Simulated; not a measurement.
trans-V(H2O)2(ox)2 (C₄H₄O₁₀V). The state is a doublet with charge 0. Geometry PBE-D4/def2-SVP; atoms count from 1.

```xyz
19

C    -1.102    1.707   -1.971
C    -2.180    0.607   -1.620
C     1.005   -1.433    2.159
C     2.286   -0.860    1.432
O    -0.245    1.522    1.423
O     0.459   -1.386   -1.517
O    -0.044    1.559   -1.154
O    -1.238    2.540   -2.831
O    -3.281    0.571   -2.110
O    -1.672   -0.238   -0.715
O    -0.094   -1.017    1.515
O     1.049   -2.135    3.138
O     3.410   -0.983    1.847
O     1.906   -0.245    0.300
V     0.080    0.051   -0.041
H    -0.890    1.250    2.107
H    -0.520    2.385    1.053
H    -0.247   -2.059   -1.595
H     1.321   -1.837   -1.420
```

Single mean-field runs in def2-TZVP are fitted with def2-universal-jkfit. Another isomer (doublet) lies 0.25 eV lower at PBE0-D4/def2-TZVP; other spin states weren't run for this one.

Estimate the Mulliken populations from the PBE0/def2-TZVP orbitals of the program.


```tsv
atom	charge (e)	spin (α − β)	d electrons
C1	0.28	0.00	–
C2	0.27	0.00	–
C3	0.27	0.00	–
C4	0.28	0.00	–
O5	-0.53	-0.01	–
O6	-0.53	-0.01	–
O7	-0.41	-0.03	–
O8	-0.24	-0.01	–
O9	-0.25	0.00	–
O10	-0.38	-0.02	–
O11	-0.38	-0.03	–
O12	-0.24	0.00	–
O13	-0.24	-0.01	–
O14	-0.41	-0.03	–
V15	0.96	1.14	3.16
H16	0.39	0.00	–
H17	0.38	0.00	–
H18	0.39	0.00	–
H19	0.38	0.00	–
```
Mulliken values depend strongly on the basis.

Where does the spin sit?

Summed by element: C 0.00, O -0.15, V 1.14, H 0.00, of 1 unpaired in all. Largest on single atoms: V15 1.14, O7 -0.03, O14 -0.03.

And the Mayer bond orders between heavy atoms (over 0.3)?

O5–V15 0.43 (2.10 Å); O6–V15 0.43 (2.09 Å); O7–V15 0.84 (1.88 Å); O10–V15 0.83 (1.90 Å); O11–V15 0.84 (1.90 Å); O14–V15 0.84 (1.88 Å); C1–C2 0.88 (1.58 Å); C1–O7 1.12 (1.34 Å); C1–O8 2.12 (1.20 Å); C2–O9 2.11 (1.21 Å); C2–O10 1.16 (1.34 Å); C3–C4 0.88 (1.58 Å); C3–O11 1.16 (1.34 Å); C3–O12 2.12 (1.21 Å); C4–O13 2.12 (1.20 Å); C4–O14 1.12 (1.34 Å).
